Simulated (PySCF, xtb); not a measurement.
Ga2(mu-H)2(H)4 (Ga2H6), SMILES [GaH3].[GaH3] (of the two monomers; the molecule is their bridged dimer), neutral, multiplicity 1.

Harmonic wavenumbers (cm⁻¹) from GFN2-xTB run with xtb at its own minimum, in rising order: 130, 248, 268, 303, 354, 379, 515, 622, 654, 672, 687, 698, 1285, 1304, 1613, 1621, 1657, 1680.

Question: What does PySCF with B3LYP-D3(BJ)/def2-TZVP give at its own minimum? (Estimate from the structure and the level; the computed values follow.)

Answer: 222, 227, 397, 454, 479, 646, 670, 729, 762, 777, 1248, 1304, 1333, 1506, 2001, 2006, 2015, 2022. Paired by order, the mean absolute difference is 231 cm⁻¹ and the zero-point energies are 21.0 and 26.9 kcal/mol.
